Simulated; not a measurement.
Consider the silylene formation by 1,1-elimination: `CO[SiH](O)[SiH](O)O` → `CO[SiH](O)O` + `O[SiH]`.

Gas-phase electronic energies from the program, PBE0-D4/def2-TZVP geometries. CCSD(T)/CBS adds triple-zeta CCSD(T) − MP2 to the extrapolated MP2 energy (def2 sets, frozen cores). This one scheme is used for every species. DFT in def2-TZVPP. One conformer a species, not always the lowest.

```
         level  ΔE (kJ/mol)
        PBE-D4        156.3
           PBE        145.5
  HF/CBS(def2)        128.7
CCSD/CBS(def2)        144.0
```

(1) What does CCSD(T)/CBS give? (An estimate is asked.)

Largest T1 diagnostic among the species: 0.016.

Answers

(1) Computed: +146.5 kJ/mol. The listed levels differ from it by 9.8, -1.0, -17.8, -2.5 kJ/mol.

The D4 term adds +17.0 kJ/mol with B3LYP and +9.8 kJ/mol with PBE0; it sums over pairs of atoms, weighted by their polarisabilities, and B3LYP, whose exchange is more repulsive, gets the larger term. From PBE to PBE0 (25 % exact exchange), in def2-TZVPP and without D4, ΔE moves by +8.8 kJ/mol. In def2-TZVPP, CCSD(T) changes the Hartree–Fock value by +10.0 kJ/mol (the triples alone add +2.6 kJ/mol) and MP2 changes it by +21.5 kJ/mol.

B3LYP here is the variant with VWN-RPA as its local correlation; programs differ in this.

CCSD(T)/CBS has its own doubt, a few kJ/mol and more with outer-core shells, so smaller differences from it don't rank the levels.

Wall-clock times of runs on species here (4 to 15 atoms): PBE-D4/def2-TZVPP single point (3 runs), 0.4 to 9.5 s each on 2 to 4 threads, plus one NVIDIA H100 GPU for one of the runs; PBE0-D4/def2-TZVP vibrational analysis (2 runs), 6 s to 2.6 min each on 4 threads. They ran on AMD EPYC 7R13 or Arm Neoverse V2 (where recorded). Some hosts and some GPUs were shared, and the program was a development build.
